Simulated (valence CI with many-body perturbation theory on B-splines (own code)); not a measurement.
**E1 transitions of No XL**

Computed by relativistic CI+MBPT: three valence electrons over a frozen Dirac-Fock core [Kr] 4d10 4f14, radial functions for each j: 11 s, 11 p, 10 d, 8 f, 5 g, 2 h, with the one-electron correlation potential Σ1, the two-electron term Σ2, the three-electron term Σ3, Breit, model QED; selected CI, second order for the rest, scaled by the run's own slope (own B-spline code, finite nucleus).

No measured spectrum was set against this ion. As an estimate, large intervals hold to a few tenths of a per cent, small ones and those within an open d or f shell to about a per cent. The list stops below the first excitations out of the core.

Lines 1 to 9 of 9 in falling wavelength, among levels below 279.49 eV, chosen from the strongest by gf and those to the six lowest levels. Wavelengths and rates use the calculated energies. Electric multipoles are in the length gauge, E1 and E2 with the static RPA response of the core. Weak lines are less certain than strong ones. Lines between different terms over intervals too small for the method are left out, as are lines whose strength nearly cancels. The highest levels of a list are the least certain.

Levels are named by their leading jj configuration (3d3/2^4 stands for four electrons in 3d with j = 3/2), which in mixed levels can hold well under half, so a name can repeat and another be missing. Letters in brackets count levels of one name in rising energy.

```
λ vac (Å)                       Upper               Lower   A (s⁻¹)  S (a.u.)
    224.5          (5s^2 5p3/2) J=3/2  (5s 5p1/2^2) J=1/2  2.28e+07  5.10e-04
    156.8  (5s 5p1/2 5p3/2) J=3/2 [a]  (5s^2 5p3/2) J=3/2  3.52e+09  2.68e-02
    144.8      (5s 5p1/2 5p3/2) J=5/2  (5s^2 5p3/2) J=3/2  1.97e+10  1.77e-01
    138.6          (5s 5p1/2^2) J=1/2  (5s^2 5p1/2) J=1/2  4.46e+10  1.17e-01
    132.2  (5s 5p1/2 5p3/2) J=3/2 [b]  (5s^2 5p3/2) J=3/2  2.79e+10  1.27e-01
    131.2      (5s 5p1/2 5p3/2) J=1/2  (5s^2 5p3/2) J=3/2  3.31e+10  7.38e-02
    55.41  (5s 5p1/2 5p3/2) J=3/2 [a]  (5s^2 5p1/2) J=1/2  1.38e+10  4.65e-03
    52.00  (5s 5p1/2 5p3/2) J=3/2 [b]  (5s^2 5p1/2) J=1/2  1.02e+12  2.82e-01
    51.84      (5s 5p1/2 5p3/2) J=1/2  (5s^2 5p1/2) J=1/2  1.58e+12  2.17e-01
```

Timing: the run behind this took 1.9 min (wall time) on one thread of Arm Neoverse V1. The host was shared with other jobs.
